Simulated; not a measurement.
The numbers below are computed, except where a source is named.
Exchange energies: the exact (Fock) value of the Kohn-Sham orbitals and density-functional approximations, as 100 (|E| - |E exact|)/|E exact|, negative where the magnitude is too small. Species: Ne [Ne]; Rb+ [Kr]; Cn [Rn] 5f14 6d10 7s2; Li [He] 2s1; Rn [Rn]. Level of theory: non-relativistic Kohn-Sham, exchange-only PBE, spin-polarised, spherical densities, point nucleus (a radial shooting solver on a logarithmic mesh with Libxc functionals). Every spin shell is full or empty, so the densities are truly spherical. Functionals are evaluated on that one density, not self-consistently.

| functional | Ne | Rb+ | Cn | Li | Rn |
|---|---|---|---|---|---|
| exact (hartree) | -12.0195 | -97.6778 | -595.188 | -1.76643 | -387.297 |
| LDA | -8.68 | -5.48 | -3.28 | -13.49 | -3.72 |
| PBE | -0.09 | -0.42 | -0.35 | -1.05 | -0.38 |
| PBEsol | -3.44 | -2.51 | -1.59 | -5.49 | -1.79 |
| OPTX | +0.34 | +0.90 | +2.25 | +0.11 | +1.93 |
| WC | -1.40 | -0.96 | -0.56 | -3.16 | -0.64 |
| G96 | +0.52 | +0.33 | +0.45 | +0.07 | +0.43 |
| EV93 | +2.49 | -0.06 | -0.61 | +4.95 | -0.58 |
| APBE | +1.18 | +0.41 | +0.15 | +0.55 | +0.19 |
| MVS | +0.23 | +0.05 | 0.00 | +0.14 | +0.04 |

Run times: 5 timed runs behind this took 0.07 to 0.34 s of wall time each (median 0.16 s), on one thread (processor not recorded).
